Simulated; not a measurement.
`CC(Cl)CCl` and `CC(Cl)BN` differ in one atom or group.

PBE0-D4/def2-TZVP geometries, multiplicity 1. Each molecule was computed in one conformer, which needn't be the lowest.

```
                                        property  `CC(Cl)CCl`
              LUMO energy (PBE0/def2-TZVPP) / eV         0.31
             HOMO–LUMO gap (PBE/def2-TZVPP) / eV         6.28
         HOMO–LUMO gap (ωB97M-V/def2-TZVPP) / eV        13.32
size of the dipole moment (B3LYP/def2-TZVPP) / D         0.52
            HOMO–LUMO gap (PBE0/def2-TZVPP) / eV         8.84
              HOMO energy (PBE0/def2-TZVPP) / eV        -8.53
```

Question: Give the same properties after the change, and the shifts. (Estimate.)

Answer: the program gave:
| property | `CC(Cl)BN` | shift |
| --- | --- | --- |
| LUMO energy (PBE0/def2-TZVPP) / eV | -0.03 | -0.34 |
| HOMO–LUMO gap (PBE/def2-TZVPP) / eV | 5.40 | -0.88 |
| HOMO–LUMO gap (ωB97M-V/def2-TZVPP) / eV | 11.97 | -1.35 |
| size of the dipole moment (B3LYP/def2-TZVPP) / D | 2.97 | 2.45 |
| HOMO–LUMO gap (PBE0/def2-TZVPP) / eV | 7.79 | -1.05 |
| HOMO energy (PBE0/def2-TZVPP) / eV | -7.81 | 0.72 |

With PBE0 the HOMO rises by 0.72 eV and the LUMO falls by 0.34 eV, so the gap narrows by about 1.06 eV. PBE moves the HOMO by 0.69 eV and ωB97M-V by 0.72 eV. The zero-point energy changes by 28.6 kJ/mol with +3 modes. Dipoles are sizes alone; their direction can turn.

B3LYP here is the variant with VWN-RPA as its local correlation; programs differ in this.

Positive LUMOs are unbound, so they and the gaps depend on the basis.

Wall times of runs on species here (11 to 12 atoms): PBE0-D4/def2-TZVPP single point (2 runs), 2.5 to 2.9 s each; B97M-V/def2-TZVPP single point (2 runs), 6 to 10 s each; wB97M-V/def2-TZVPP single point (2 runs), 11 to 12 s each; PBE0-D4/def2-TZVP relaxation (2 runs), 18 to 22 s each; PBE0-D4/def2-TZVP vibrational analysis (2 runs), 2 to 2.8 min each. They ran on 4 threads of Arm Neoverse V1 or Intel Xeon Platinum 8488C (where recorded). Some hosts were shared, so the times are rough. The program was a development build.
